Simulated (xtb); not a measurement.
CH8N2Si3, SMILES N[Si@@H]1N=C([SiH3])[SiH2]1. All values are semi-empirical tight-binding results from xtb (GFN2-xTB unless named), good for trends rather than for accurate numbers. Geometry: GFN2-xTB. The structure was generated by enumeration; whether it is a known compound was not checked. Other conformers were not sampled.

Optimised geometry:

```xyz
14

N      2.8461     0.7700    -0.0429
Si     1.4709     0.1073     0.7696
N      0.4040    -0.9820    -0.1674
C     -0.7291    -0.3764    -0.2389
Si    -2.1682    -1.2021    -1.1415
Si    -0.5137     1.3217     0.6892
H      3.7003     0.2365    -0.0251
H      2.7110     1.1440    -0.9692
H      2.0092    -0.5847     1.9378
H     -2.6222    -0.2661    -2.1766
H     -1.7815    -2.4767    -1.7376
H     -3.2378    -1.3917    -0.1558
H     -1.4429     1.4613     1.8149
H     -0.7585     2.4437    -0.2254
```
Charge 0, spin multiplicity 1.

```
Property                                       Result
--------------------------------------  -------------
orbital gap                                   1.68 eV
dipole moment                                  1.85 D
zero-point energy                       52.1 kcal/mol
G − E(el) at 298.15 K (modified RRHO)   29.9 kcal/mol
static polarisability (D4 model)          109.0 bohr³
solvation energy, GFN2-xTB/ALPB(water)  -2.6 kcal/mol
solvation energy, GFN2-xTB/ALPB(chcl3)  -4.6 kcal/mol
```

Computed atomic charges and the Wiberg bond orders between heavy atoms:
charges (e) N1 -0.42, Si2 0.46, N3 -0.39, C4 -0.12, Si5 0.43, Si6 0.36, H7 0.15, H8 0.15, H9 -0.09, H10 -0.11, H11 -0.09, H12 -0.11, H13 -0.11, H14 -0.10. Bond orders N1–Si2 1.10, Si2–N3 0.97, N3–C4 1.92, C4–Si5 0.89, Si2–Si6 0.79, C4–Si6 0.86.
